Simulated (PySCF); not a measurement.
Caution: the highest occupied level lies above zero, a sign of self-interaction error and of too few diffuse functions.

# C₂H₄BO, SMILES `C[B-]C=O` (charge -1, multiplicity 3)

Method: B3LYP-D3(BJ)/def2-TZVPD (PySCF).

- highest occupied spin orbital: 0.50 eV
- total energy: -4863.22 eV
- cost: around 120 core-seconds (rough)

```xyz
8

C     -1.2114    -0.0789     0.1593
B      0.2077    -0.5561    -0.3577
C      1.5537    -0.0181     0.0524
O      2.7308    -0.3173    -0.2889
H     -1.8535     0.2964    -0.6475
H     -1.7789    -0.8824     0.6456
H     -1.1107     0.7379     0.8980
H      1.4623     0.8184     0.8183
```
Charge -1, spin multiplicity 3.
